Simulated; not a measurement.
An input meant for Ga(PH3)F3 (GaPH₃F₃) (charge 0, singlet).

```yaml
crystal:
  periodic: [false, false, false]
  atoms:
    - {symbol: F, position_ang: [1.721804, -0.011737, -1.680564]}
    - {symbol: F, position_ang: [-0.848349, 1.517345, -1.665995]}
    - {symbol: F, position_ang: [-0.887519, -1.473733, -1.674557]}
    - {symbol: Ga, position_ang: [-0.003698, 0.009670, -1.374787]}
    - {symbol: P, position_ang: [0.003485, -0.005976, 1.115606]}
    - {symbol: H, position_ang: [0.713798, 1.027512, 1.768187]}
    - {symbol: H, position_ang: [0.550298, -1.145524, 1.748619]}
    - {symbol: H, position_ang: [-1.249829, 0.082442, 1.763492]}
basis:
  gaussian: {orbitals: "6-31G*"}
hamiltonian: {xc: {name: HF}}
correlation: {method: mp2, frozen_orbitals: {F: 0}}
```

```sh
$ dft run in.yaml --threads 2 --pin off --events-out ev --progress --plain --max-ram 4352MiB
```

Output, abridged:

```
Functional definition: HF
Error: "frozen_orbitals" has no count for Ga
```

In this input frozen orbitals are typed for one element alone, and the program wants a count for each (the count typed has to fit that element's core, too). The input was rejected before any iteration.

Timing: the calculation behind this (8 atoms in its input) lasted 0.05 s of wall time on 2 threads of Arm Neoverse V2. The host was shared with other jobs. The program was a development build.
